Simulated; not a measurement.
Results of a calculation; reference values are marked as such.
Neutral livermorium inside a hard spherical wall (all orbitals vanish at R), configuration held at [Rn] 5f14 6d10 7s2 7p4 and not refilled when levels cross. Level of theory: scalar-relativistic Kohn-Sham, PBE, spin-polarised, spherical densities, finite nucleus; open shells are filled with parallel spins first (spin-orbit coupling, left out, can overturn this in heavy ions); Fermi nuclear charge, rms radius 6.12 fm (estimated from 0.836 A^(1/3) + 0.57 fm) (a radial shooting solver on a logarithmic mesh with Libxc functionals). Eigenvalues in eV for spin up, with the zero of energy where the potential of the charges vanishes at infinity; a dash marks a level that is unbound or too diffuse for the functional's potential to be trusted. A positive occupied level is held by the wall or, in an anion where self-interaction has pushed it up, behind a barrier. The pressure on the wall is -dE/dV.

R (bohr)	E (hartree)	kinetic (hartree)	e(6p)	e(6d)	e(7s)	e(7p)	e(7d, empty)	e(6f, empty)	pressure (GPa)
free	-51645.1939	70715.077	-94.338	-26.434	-21.753	-5.651	-	-	0
20	-51645.1939	70715.077	-94.338	-26.434	-21.753	-5.651	-	-	< 0.0001
12	-51645.1938	70715.077	-94.334	-26.429	-21.749	-5.647	1.073	3.187	0.000800
8	-51645.1886	70715.121	-94.076	-26.177	-21.516	-5.441	2.639	6.185	0.232
4	-51644.4086	70718.994	-86.254	-18.881	-14.995	3.621	22.854	21.472	165
3.5	-51643.5215	70723.153	-81.504	-14.583	-10.625	10.757	35.781	28.696	507
2.5	-51635.0009	70760.058	-56.463	9.928	20.656	60.307	110.81	66.628	7860

Time and hardware: 7 timed runs behind this needed 0.46 to 0.52 s of wall time each (median 0.48 s), on one thread (processor not recorded).
